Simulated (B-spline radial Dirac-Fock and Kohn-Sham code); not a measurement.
# Core and valence levels of Np¹⁰⁺

System: Np¹⁰⁺, configuration [Xe] 4f14 5d10 5f1 6s2 6p2; nuclear rms radius 5.7436 fm (A = 237).

These are calculated numbers from a radial atomic solver; the model is ΔSCF Dirac-Fock with Breit, self-energy and vacuum polarisation, finite nucleus, configuration average. Correlation energy is missing from these numbers. Energies are counted from the vacuum level.

All terms are in eV, carry their sign (relaxation lowers the binding energy) and add up to the binding energy; ⟨r⟩ is the mean radius of the orbital in the initial state.

| subshell | −ε (Koopmans) | relaxation | Gaunt | retardation | QED | binding energy | ⟨r⟩ (bohr) |
| --- | --- | --- | --- | --- | --- | --- | --- |
| 1s | 119690.2 | -100.71 | -551.73 | 53.38 | -266.09 | 118825.0 | 0.013 |
| 2s | 22758.7 | -58.37 | -67.39 | 5.25 | -44.30 | 22593.9 | 0.056 |
| 2p1/2 | 21932.3 | -64.29 | -113.65 | 10.79 | -3.66 | 21761.5 | 0.045 |
| 2p3/2 | 17888.9 | -58.00 | -71.66 | 17.16 | -5.81 | 17770.6 | 0.055 |
| 3s | 5963.3 | -31.05 | -13.35 | 1.04 | -10.42 | 5909.5 | 0.145 |
| 3p1/2 | 5588.1 | -32.68 | -22.55 | 1.75 | -1.16 | 5533.4 | 0.136 |
| 3p3/2 | 4644.2 | -29.24 | -13.73 | 3.47 | -1.55 | 4603.2 | 0.154 |
| 3d3/2 | 4054.7 | -32.97 | -10.04 | 0.98 | 0.74 | 4013.4 | 0.133 |
| 3d5/2 | 3865.8 | -31.85 | -7.04 | 1.07 | 0.27 | 3828.2 | 0.139 |
| 4s | 1686.0 | -12.25 | -3.06 | 0.24 | -2.76 | 1668.1 | 0.314 |
| 4p1/2 | 1515.1 | -12.44 | -5.28 | 0.39 | -0.23 | 1497.5 | 0.313 |
| 4p3/2 | 1264.4 | -10.69 | -2.89 | 0.83 | -0.35 | 1251.3 | 0.348 |
| 4d3/2 | 991.8 | -10.98 | -1.64 | 0.13 | 0.23 | 979.6 | 0.344 |
| 4d5/2 | 945.6 | -10.47 | -0.92 | 0.16 | 0.12 | 934.4 | 0.355 |
| 4f5/2 | 586.1 | -11.32 | 0.09 | -0.10 | 0.21 | 575.0 | 0.344 |
| 4f7/2 | 574.1 | -11.05 | 0.41 | -0.09 | 0.17 | 563.5 | 0.349 |
| 5s | 503.6 | -3.22 | -0.68 | 0.05 | -0.68 | 499.1 | 0.654 |
| 5p1/2 | 433.7 | -3.08 | -1.14 | 0.08 | -0.03 | 429.5 | 0.680 |
| 5p3/2 | 372.9 | -2.46 | -0.57 | 0.19 | -0.06 | 370.0 | 0.752 |
| 5d3/2 | 266.0 | -2.08 | -0.21 | 0.01 | 0.07 | 263.7 | 0.826 |
| 5d5/2 | 256.5 | -1.92 | -0.07 | 0.02 | 0.05 | 254.6 | 0.851 |
| 5f | 145.8 | -0.96 | 0.12 | -0.02 | 0.04 | 145.0 | 1.091 |
| 6s | 184.7 | -0.45 | -0.17 | 0.01 | -0.18 | 183.9 | 1.320 |
| 6p | 152.4 | -0.30 | -0.19 | 0.04 | -0.01 | 151.9 | 1.538 |

For the deepest level, K (1s), the Breit terms make up -0.419 % of the binding energy, QED -0.224 % and orbital relaxation -0.085 %.

Spin-orbit splittings: 2p 3990.9 eV, 3p 930.2 eV, 3d 185.1 eV, 4p 246.2 eV, 4d 45.15 eV, 4f 11.46 eV, 5p 59.46 eV, 5d 9.15 eV.

Going to the tabulated ground configuration of the next ion removes an electron from O6,7 (5f), computed at 145.0 eV. NIST lists 151 ± 8 eV as the ionisation energy of this species (theoretical), +6.01 eV from the computed value, within the stated uncertainty.
